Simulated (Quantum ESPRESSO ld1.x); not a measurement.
Results of a calculation; reference values are marked as such.
Fr LI, 37 electrons, occupied as [Ar] 3d10 4s2 4p5 4d1 5s1 (not the ground configuration). Code: ld1.x of Quantum ESPRESSO 7.5. Model: scalar-relativistic Kohn-Sham, LDA (Slater exchange, Perdew-Zunger correlation), spin-polarised, spherical densities, point nucleus; open shells are filled with parallel spins first.

Radial electron density D(r) = 4 pi r^2 rho(r):

| r (bohr) | D(r) (e/bohr) | spin D(r) |
|---|---|---|
| 0.0005769 | 7.703 | 0.0159 |
| 0.0006556 | 9.256 | 0.0191 |
| 0.0007452 | 11.10 | 0.0229 |
| 0.0008402 | 13.14 | 0.0270 |
| 0.0009549 | 15.69 | 0.0321 |
| 0.001085 | 18.68 | 0.0380 |
| 0.001233 | 22.17 | 0.0449 |
| 0.001402 | 26.22 | 0.0528 |
| 0.001581 | 30.57 | 0.0612 |
| 0.001797 | 35.85 | 0.0713 |
| 0.002042 | 41.82 | 0.0825 |
| 0.002321 | 48.50 | 0.0947 |
| 0.002638 | 55.87 | 0.108 |
| 0.002974 | 63.34 | 0.121 |
| 0.00338 | 71.83 | 0.135 |
| 0.003841 | 80.66 | 0.149 |
| 0.004366 | 89.59 | 0.163 |
| 0.004923 | 97.77 | 0.175 |
| 0.005595 | 105.9 | 0.186 |
| 0.006359 | 113.0 | 0.195 |
| 0.007227 | 118.6 | 0.202 |
| 0.008214 | 122.3 | 0.209 |
| 0.009261 | 123.7 | 0.217 |
| 0.01053 | 123.1 | 0.230 |
| 0.01196 | 120.5 | 0.254 |
| 0.0136 | 116.6 | 0.296 |
| 0.01545 | 112.5 | 0.364 |
| 0.01742 | 109.8 | 0.460 |
| 0.0198 | 109.5 | 0.599 |
| 0.02251 | 113.1 | 0.774 |
| 0.02558 | 121.2 | 0.972 |
| 0.02907 | 133.1 | 1.16 |
| 0.03278 | 145.8 | 1.30 |
| 0.03726 | 158.1 | 1.37 |
| 0.04234 | 165.5 | 1.33 |
| 0.04813 | 165.2 | 1.20 |
| 0.0547 | 156.9 | 1.07 |
| 0.06167 | 144.2 | 1.08 |
| 0.07009 | 130.8 | 1.37 |
| 0.07967 | 123.5 | 2.03 |
| 0.09055 | 126.0 | 2.90 |
| 0.1029 | 136.2 | 3.60 |
| 0.116 | 146.4 | 3.67 |
| 0.1319 | 148.6 | 2.82 |
| 0.1499 | 136.1 | 1.35 |
| 0.1703 | 110.7 | 0.211 |
| 0.1936 | 81.72 | 0.575 |
| 0.2183 | 60.58 | 2.66 |
| 0.2481 | 48.74 | 5.88 |
| 0.282 | 44.38 | 8.36 |
| 0.3205 | 40.24 | 8.80 |
| 0.3614 | 32.86 | 7.63 |
| 0.4107 | 22.65 | 6.01 |
| 0.4668 | 13.65 | 4.96 |
| 0.5305 | 7.734 | 4.23 |
| 0.603 | 4.268 | 3.21 |
| 0.6798 | 2.244 | 1.99 |
| 0.7727 | 0.9215 | 0.881 |
| 0.8782 | 0.2793 | 0.275 |
| 0.9981 | 0.05855 | 0.0582 |
| 1.134 | 0.008067 | 0.00805 |
| 1.279 | 0.0008214 | 0.000821 |

D(r) has 3 maxima, at r = 0.00949, 0.0448, 0.127 bohr, and minima at 0.0189, 0.0823 bohr, inside which lie 1.86, 10.85 electrons.

Run time: the calculation behind this took 1.6 s of wall time on one thread (processor not recorded).
